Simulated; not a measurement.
Species: the niobium ion Nb+. Configuration: [Kr] 4d4.

Calculated with a radial shooting solver on a logarithmic mesh with Libxc functionals: scalar-relativistic Kohn-Sham, r2SCAN, spin-polarised, spherical densities, finite nucleus; open shells are filled with parallel spins first (spin-orbit coupling, left out, can overturn this in heavy ions); meta-GGA in the generalised Kohn-Sham scheme; Fermi nuclear charge, rms radius 4.324 fm.

Energy parts (hartree):
| part | energy |
|---|---|
| total | -3820.00512 |
| kinetic | 3933.27390 |
| electron-nucleus | -9194.17095 |
| Hartree | 1560.02848 |
| exchange-correlation | -119.13655 |

Orbitals (lengths in bohr, moments of r in powers of bohr; <r^-3> diverges for s and p1/2):
orbital  occ.  eigenvalue (hartree)     <r^2>  <r^-3>      <r^4>   <1/r>
1s up       1             -692.9601  0.001758       -  8.005e-06   42.39
1s down     1             -692.9615  0.001758       -  8.005e-06   42.39
2s up       1             -97.55070   0.02941       -   0.001493   9.542
2s down     1             -97.53264   0.02941       -   0.001492   9.543
2p up       3             -87.03348   0.02319    2347   0.001073   9.272
2p down     3             -87.02083   0.02319    2347   0.001073   9.273
3s up       1             -16.64669    0.2240       -    0.07793   3.263
3s down     1             -16.64094    0.2240       -    0.07794   3.261
3p up       3             -13.17522    0.2307   385.1    0.08723   3.095
3p down     3             -13.16781    0.2307   384.6    0.08716   3.094
3d up       5              -7.52107    0.2262   50.41     0.1006   2.853
3d down     5              -7.50663    0.2260   50.37     0.1001   2.852
4s up       1              -2.46633     1.556       -      3.700   1.155
4s down     1              -2.37505     1.524       -      3.541   1.170
4p up       3              -1.57346     1.987   49.86      6.347   1.014
4p down     3              -1.46495     1.926   52.21      5.947   1.033
4d up       4              -0.37454     4.920   3.049      48.79  0.6652

The highest occupied level is 4d up at -10.192 eV. The electron density at the nucleus is 8.401e+04 e/bohr^3 (large components only).

The calculation behind this took 0.22 s on one thread (processor not recorded).
